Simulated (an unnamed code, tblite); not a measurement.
Cost and result up the ladder for [NiMe4]2- (C4H12Ni²⁻) (17 atoms). The state is a singlet with charge -2. Geometry: PBE-D4/def2-SVPD.

| atom | x (Å) | y (Å) | z (Å) |
| --- | --- | --- | --- |
| Ni1 | 0.000 | 0.000 | 0.000 |
| C2 | 0.527 | 1.306 | 1.425 |
| H3 | 1.256 | 0.925 | 2.190 |
| H4 | -0.387 | 1.650 | 1.981 |
| H5 | 0.979 | 2.225 | 0.964 |
| C6 | -1.134 | 1.405 | -0.868 |
| H7 | -0.763 | 1.601 | -1.910 |
| H8 | -1.174 | 2.395 | -0.339 |
| H9 | -2.192 | 1.042 | -0.975 |
| C10 | -0.526 | -1.305 | -1.426 |
| H11 | -1.055 | -2.181 | -0.962 |
| H12 | 0.387 | -1.722 | -1.930 |
| H13 | -1.196 | -0.903 | -2.233 |
| C14 | 1.133 | -1.406 | 0.869 |
| H15 | 2.205 | -1.068 | 0.893 |
| H16 | 1.115 | -2.417 | 0.381 |
| H17 | 0.825 | -1.548 | 1.940 |

The unnamed code on 4 threads of Intel Xeon 6975P-C on a shared host; xTB runs through tblite. Times are rough, summed over both states, and most runs start from the orbitals of an earlier one. PBE0-D4/def2-TZVPD serves as the yardstick here, not as an exact answer. The other state is a triplet at its own geometry.

The xTB rows come from tblite. A multiply charged anion in the gas phase is held together partly by the finite basis.

Run but left out: HF/STO-3G, PBE-QIDH/def2-TZVPD (singlet: restricted singlet, unstable in another Hartree–Fock run and untested here); HF/def2-TZVPD, MP2/def2-TZVPD (singlet: restricted singlet, unstable towards broken spin symmetry).

xTB has no spin-polarisation term.

| level | functions | wall time | triplet − singlet (eV) | difference from PBE0-D4/def2-TZVPD (eV) | remarks |
| --- | --- | --- | --- | --- | --- |
| GFN2-xTB | 37 | – | 3.31 | 2.35 | – |
| GFN1-xTB | 49 | – | 3.13 | 2.17 | – |
| BLYP-D4/def2-TZVPD | 304 | 21 s | 1.54 | 0.58 | HOMO above zero (singlet), HOMO above zero (triplet) |
| PBE-D4/def2-TZVPD (with forces) | 304 | 23 s | 1.49 | 0.53 | HOMO above zero (singlet), HOMO above zero (triplet) |
| r2SCAN-D4/def2-TZVPD | 304 | 37 s | 1.14 | 0.18 | HOMO above zero (singlet), HOMO above zero (triplet) |
| PBE0-D4/def2-TZVPD (with forces) | 304 | 48 s | 0.96 | 0.00 | HOMO above zero (singlet), HOMO above zero (triplet) |
